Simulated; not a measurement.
A set of 12 reactions (group exchange), with CCSD(T)/CBS values in kJ/mol:

```json
{"reaction": "`C[CH2][GeH2][CH3]` + `FC([SiH3])S` → `C[CH2][GeH2][SiH3]` + `CC(F)S`", "ΔE": "-20.7"}
{"reaction": "`F[SiH]1[SiH2]S1` + `OC(F)(F)[SiH3]` → `[SiH3][SiH]1[SiH2]S1` + `OC(F)(F)F`", "ΔE": "117.0"}
{"reaction": "`CC(C)([SiH3])S` + `O[SiH2]CCl` → `O[SiH2]C([SiH3])Cl` + `CC(C)S`", "ΔE": "-14.0"}
{"reaction": "`C[Se][SnH2][Cl]` + `F[SiH2]Cl` → `C[Se][SiH](F)Cl` + `[Cl][SnH3]`", "ΔE": "22.6"}
{"reaction": "`[SiH3]OC[SiH2]Cl` + `C[SiH3]` → `[SiH3]CC[SiH2]Cl` + `O[SiH3]`", "ΔE": "-52.1"}
{"reaction": "`COC(F)[SeH]` + `B1O[SiH2]1` → `[SeH][SiH]1BO1` + `COCF`", "ΔE": "-124.9"}
{"reaction": "`C[O][SnH]([OH])[Cl]` + `[CH3][In]([OH])[OH]` → `C[CH2][In]([OH])[OH]` + `[OH][SnH]([OH])[Cl]`", "ΔE": "-44.8"}
{"reaction": "`[CH3][AlH][CH]1CC1` + `[SiH3][SeH]` → `[CH3][AlH][SiH2][SeH]` + `C1CC1`", "ΔE": "-3.0"}
{"reaction": "`[F][In]([F])[I]` + `CC/C=C\\Br` → `[CH3][In]([F])[I]` + `FC/C=C/Br`", "ΔE": "96.3"}
{"reaction": "`[SiH3][SiH2][GeH2][SiH2][SiH3]` + BH₃ → `[BH2][GeH2][SiH2][SiH3]` + `[SiH3][SiH3]`", "ΔE": "29.5"}
{"reaction": "`C[SiH](Cl)[NH][AlH2]` + `CC` → `C[CH2][AlH2]` + `C[SiH](N)Cl`", "ΔE": "125.5"}
{"reaction": "`C=N[SiH2][AlH][SiH3]` + `CCl` → `C=N[SiH2]C` + `[SiH3][AlH][Cl]`", "ΔE": "-241.9"}
```

Program: an electronic-structure code. Geometries: PBE0-D4/def2-TZVP. ΔE: electronic, gas phase. CCSD(T)/CBS is the MP2 limit (def2-TZVPP, def2-QZVPP) plus CCSD(T) − MP2 in def2-TZVPP, frozen cores. This one scheme is used for every species. Double bonds are as drawn, so ΔE can hold a change between cis and trans. DFT in def2-TZVPP. B3LYP here is the variant with VWN-RPA as its local correlation; programs differ in this. def2 core potentials past Kr. For Br, Ge, I, In, Se, Sn outer-core shells are correlated without core-valence functions, which leaves a few kJ/mol of doubt a bond. Scalar relativity is left out up to krypton. One conformer a species, not always the lowest.

Problem. Give the mean, mean absolute and largest difference (level minus CCSD(T)/CBS, kJ/mol) for: PBE-D4, r2SCAN-D4, PBE0-D4, B3LYP-D4, ωB97X-V, ωB97M-V, PBE, PBE0, B3LYP, HF/def2-TZVPP, MP2/def2-TZVPP, CCSD/def2-TZVPP, MP2/CBS(def2), CCSD/CBS(def2). (Best estimate.)

Solution. Computed: 
```csv
level,mean,mean absolute,largest
PBE-D4,-2.9,8.3,23.8
r2SCAN-D4,-2.4,4.2,-14.2
PBE0-D4,-4.3,7.5,-26.2
B3LYP-D4,1.0,3.8,9.3
ωB97X-V,-0.5,4.1,-8.2
ωB97M-V,-0.7,3.7,-8.8
PBE,-3.8,9.8,22.4
PBE0,-5.2,8.5,-23.8
B3LYP,-0.4,6.1,17.6
HF/def2-TZVPP,-1.0,7.4,20.7
MP2/def2-TZVPP,-0.2,4.2,-10.7
CCSD/def2-TZVPP,-1.3,3.3,-8.6
MP2/CBS(def2),0.7,5.7,-13.4
CCSD/CBS(def2),-0.4,1.1,-2.7
```

The largest T1 diagnostic in the set is 0.017, for `B1O[SiH2]1` (customary mark 0.02).

CCSD(T)/CBS is a level of theory with its own doubt, and the functionals carry their triple-zeta basis error, so these figures describe this set and don't rank the functionals.

Wall-clock times of runs on species here (4 to 17 atoms): PBE-D4/def2-TZVPP single point (48 runs), 0.65 to 7 s each on 2 to 4 threads, plus one NVIDIA H100 GPU for 4 of the runs; wB97X-V/def2-TZVPP single point (48 runs), 1.3 to 18 s each on 2 to 4 threads, plus one NVIDIA H100 GPU for 4 of the runs; MP2/def2-QZVPP single point (43 runs), 4.3 to 46 s each on 2 to 4 threads, plus one NVIDIA H100 GPU for 5 of the runs; PBE0-D4/def2-TZVP vibrational analysis (35 runs), 3.5 s to 5.1 min each on 2 to 4 threads, plus one NVIDIA H100 GPU for one of the runs. They ran on various AMD EPYC, Arm Neoverse and Intel Xeon processors (where recorded). Some hosts and some GPUs were shared, so the times are rough. The program was a development build.
